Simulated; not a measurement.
One change: `NB1BC1` becomes `IB1BC1`.

PBE0-D4/def2-TZVP geometries, multiplicity 1. Each molecule was computed in one conformer, which needn't be the lowest. `IB1BC1` holds a close contact that its SMILES doesn't draw: H···B 1.43 Å.

Elements past krypton have def2 core potentials.  Spin–orbit coupling is left out; it splits and shifts lone-pair levels of the heavy atoms by tenths of an eV.

| property | `NB1BC1` |
| --- | --- |
| HOMO energy (ωB97M-V/def2-TZVPP) / eV | -8.93 |
| ideal-gas entropy at 298 K and 1 bar (rigid rotor, harmonic PBE0-D4/def2-TZVP) / J/(mol·K) | 285 |
| HOMO–LUMO gap (B3LYP/def2-TZVPP) / eV | 5.46 |
| size of the dipole moment (ωB97M-V/def2-TZVPP) / D | 2.99 |
| size of the dipole moment (PBE/def2-TZVPP) / D | 3.08 |
| LUMO energy (PBE/def2-TZVPP) / eV | -1.83 |

(1) What does the change do to each property? (An estimate is asked.)

## Answers

(1) The program gave:
```tsv
property	`IB1BC1`	shift
HOMO energy (ωB97M-V/def2-TZVPP) / eV	-8.98	-0.05
ideal-gas entropy at 298 K and 1 bar (rigid rotor, harmonic PBE0-D4/def2-TZVP) / J/(mol·K)	312	27
HOMO–LUMO gap (B3LYP/def2-TZVPP) / eV	5.43	-0.03
size of the dipole moment (ωB97M-V/def2-TZVPP) / D	3.00	0.01
size of the dipole moment (PBE/def2-TZVPP) / D	2.82	-0.26
LUMO energy (PBE/def2-TZVPP) / eV	-1.99	-0.16
```

The zero-point energy changes by -70.0 kJ/mol with -6 modes. Dipoles are sizes alone; their direction can turn.

B3LYP here is the variant with VWN-RPA as its local correlation; programs differ in this.

Positive LUMOs are unbound, so they and the gaps depend on the basis.

Wall times of runs on species here (7 to 9 atoms): PBE0-D4/def2-TZVPP single point (2 runs), 2.2 to 2.7 s each; B97M-V/def2-TZVPP single point (2 runs), 9 to 9.5 s each; wB97M-V/def2-TZVPP single point (2 runs), 9.5 to 10 s each; PBE0-D4/def2-TZVP relaxation (2 runs), 20 to 22 s each; PBE0-D4/def2-TZVP vibrational analysis (2 runs), 86 to 94 s each. They ran on 2 threads of Arm Neoverse V1 or Arm Neoverse V2. The hosts were shared, so the times are rough. The program was a development build.
